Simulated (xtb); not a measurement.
Someone meant to run GFN2-xTB (xtb) on hydrogen fluoride, charge +1, doublet, geometry from GFN2-xTB (a state made from the parent by changing its charge; the spin is typed, not shown lowest), atoms displaced at random by about 0.06 Å a coordinate.

xtb was given this input:
```
$ xtb mol.xyz --gfn 2 --chrg 1 --uhf 1 --opt --alpb etehr --json

# file mol.xyz
2

F     -0.00275058     0.06896858    -0.07085957
H      0.07960671     0.05168982     0.92651890
```

What the program printed (banner, timings and long lists left out):

```
   ID    Z sym.   atoms
    1    9 F      1
    2    1 H      2

           -------------------------------------------------
          |                Calculation Setup                |
           -------------------------------------------------

########################################################################
[ERROR] Program stopped due to fatal error
-2- Could not setup defaults
-1- solv_model_loadInternalParam: solvent: 'etehr' is not parametrized
########################################################################
```

### Question
Diagnose this run.

### Answer
The solvent name is misspelt. The program stops before any SCF cycle: `-1- solv_model_loadInternalParam: solvent: 'etehr' is not parametrized`. Mend: a solvent from the ALPB list, or none as in the mended run.
```diff
-$ xtb mol.xyz --gfn 2 --chrg 1 --uhf 1 --opt --alpb etehr --json
+$ xtb mol.xyz --gfn 2 --chrg 1 --uhf 1 --opt --json
```
The mended run converges to -4.47308 Eh.
